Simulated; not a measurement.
Question: The table gives one normalised radial function P(r) = r R(r) of Po3+ in [Hg] 7s1 (r in bohr). All-electron calculation, scalar-relativistic Kohn-Sham, PBE, spin-polarised, spherical densities, point nucleus; open shells are filled with parallel spins first (spin-orbit coupling, left out, can overturn this in heavy ions). Program: a radial shooting solver on a logarithmic mesh with Libxc functionals.

| r | P |
|---|---|
| 0.0009613 | 0.0420 |
| 0.001128 | 0.0469 |
| 0.001313 | 0.0519 |
| 0.001541 | 0.0575 |
| 0.001809 | 0.0634 |
| 0.002122 | 0.0696 |
| 0.002471 | 0.0756 |
| 0.0029 | 0.0818 |
| 0.003403 | 0.0878 |
| 0.003961 | 0.0929 |
| 0.004649 | 0.0973 |
| 0.005455 | 0.1000 |
| 0.006351 | 0.1007 |
| 0.007453 | 0.0984 |
| 0.008746 | 0.0925 |
| 0.01026 | 0.0819 |
| 0.01195 | 0.0668 |
| 0.01402 | 0.0452 |
| 0.01645 | 0.0175 |
| 0.01915 | -0.0138 |
| 0.02248 | -0.0505 |
| 0.02638 | -0.0881 |
| 0.03071 | -0.1204 |
| 0.03604 | -0.1453 |
| 0.04229 | -0.1539 |
| 0.04963 | -0.1398 |
| 0.05777 | -0.1014 |
| 0.0678 | -0.0352 |
| 0.07956 | 0.0495 |
| 0.09262 | 0.1321 |
| 0.1087 | 0.1982 |
| 0.1276 | 0.2173 |
| 0.1485 | 0.1744 |
| 0.1743 | 0.0642 |
| 0.2045 | -0.0880 |
| 0.24 | -0.2318 |
| 0.2794 | -0.3053 |
| 0.3278 | -0.2715 |
| 0.3847 | -0.1168 |
| 0.4479 | 0.1022 |
| 0.5256 | 0.3280 |
| 0.6168 | 0.4571 |
| 0.7181 | 0.4304 |
| 0.8427 | 0.2355 |
| 0.9889 | -0.0805 |
| 1.16 | -0.4262 |
| 1.351 | -0.6951 |
| 1.585 | -0.8512 |
| 1.86 | -0.8556 |
| 2.166 | -0.7414 |
| 2.542 | -0.5511 |
| 2.983 | -0.3508 |
| 3.472 | -0.2016 |
| 4.075 | -0.0951 |
| 4.782 | -0.0359 |
| 5.611 | -0.0106 |
| 6.533 | -0.0026 |
| 7.666 | -0.0004 |
| 8.996 | 0.0000 |
| 10.47 | 0.0000 |
| 12.29 | 0.0000 |

Which n and l does it have? It may be an empty orbital.

Answer: n = 6, l = 0: the number of nodes gives n - l - 1 = 5, the rise at small r (about r^(l+1), flatter next to the nucleus through relativity) gives l, and the extent must fit the shell. The curve is that of 6s up; the table hardly tells the two spins apart. 6s up: eigenvalue -46.753 eV, 5 radial nodes at r = 0.0180, 0.0727, 0.187, 0.419, 0.952 bohr, <r> = 1.90 bohr, 90 % of the charge inside 2.70 bohr.

Run time: the run behind this needed 0.34 s on one thread of Arm Neoverse V2. The host was shared, so the time is rough.
